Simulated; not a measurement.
Final energies of GaCl in kcal/mol relative to the state "singlet", each level at its own relaxed geometry (unnamed code in def2-TZVP; correlated levels with the program's default frozen cores; open shells unrestricted; singlets unrestricted at PBE, unrestricted at r2SCAN, unrestricted at B3LYP (VWN5), unrestricted at PBE0, unrestricted at CCSD(T)). Multiplicity 5 is not shown (unconverged, doubtful, dissociated or too high). An optimiser finds the nearest stationary point, so a lower structure may exist.

The multiplicity alone is fixed; the levels may sit in different spatial states of the open shells.

CCSD(T) started from a stationary point reached with PBE0/def2-TZVP, and so inherits that basin.

The structure taken as zero, at frozen-core CCSD(T)/def2-TZVP:

```xyz
2

Ga    -0.6677    -0.6180    -0.6288
Cl     0.6677     0.6180     0.6288
```
Charge 0, spin multiplicity 1.

```tsv
state	ends at CCSD(T) as	PBE	r2SCAN	B3LYP (VWN5)	PBE0	CCSD(T)
singlet	bonds of the start (C∞v)	0.0	0.0	0.0	0.0	0.0
triplet	bonds of the start (C∞v)	82.1	77.5	84.8	79.1	79.1
```
